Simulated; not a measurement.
Reactions of C₂H₈BClSi, SMILES `CB(C)[SiH2]Cl`.

Computed with an electronic-structure code on PBE0-D4/def2-TZVP structures; ΔE is electronic, products minus reactants. CCSD(T)/CBS adds triple-zeta CCSD(T) − MP2 to the extrapolated MP2 energy (def2 sets, frozen cores). This one scheme is used for every species. Each species was taken in one conformer, which may not be the lowest.

Question: Order these by ΔE at CCSD(T)/CBS, lowest first. (Estimate.)
A. `CB(C)[SiH2]Cl` + `CNN` → `CNNC` + `CB[SiH2]Cl`
B. `CB(C)[SiH2]Cl` + `C[SiH](S)Cl` → `C[SiH](S)[SiH2]Cl` + `CB(C)Cl`
C. `CB(C)[SiH2]Cl` + `CO[SiH](F)S` → `CO[SiH](F)S[SiH2]Cl` + `CBC`
D. `CB(C)[SiH2]Cl` + CH₃SH → `CSB(C)C` + `[SiH3]Cl`
E. `CB(C)[SiH2]Cl` → `CBC` + `[SiH]Cl`
F. `CB(C)[SiH2]Cl` + CH₄ → `C[SiH2]B(C)C` + HCl
G. `CB(C)[SiH2]Cl` + `C/N=C/Cl` → `CB(C)[SiH3]` + `CN=C(Cl)Cl`
H. `CB(C)[SiH2]Cl` + `CO[SiH](O)F` → `CB(C)[SiH2]F` + `CO[SiH](O)Cl`

Answer: D (-26.9 kcal/mol), C (-20.2 kcal/mol), B (-4.1 kcal/mol), H (+5.0 kcal/mol), A (+19.6 kcal/mol), F (+26.1 kcal/mol), G (+37.2 kcal/mol), E (+43.5 kcal/mol).

Largest T1 diagnostic: 0.013, for `[SiH]Cl`.

Wall times of runs on species here: PBE0-D4/def2-TZVP vibrational analysis (18 runs), 1.5 s to 5.2 min each. They ran on 2 to 4 threads of various AMD EPYC, Arm Neoverse and Intel Xeon processors (where recorded). Some shared hosts; development build.
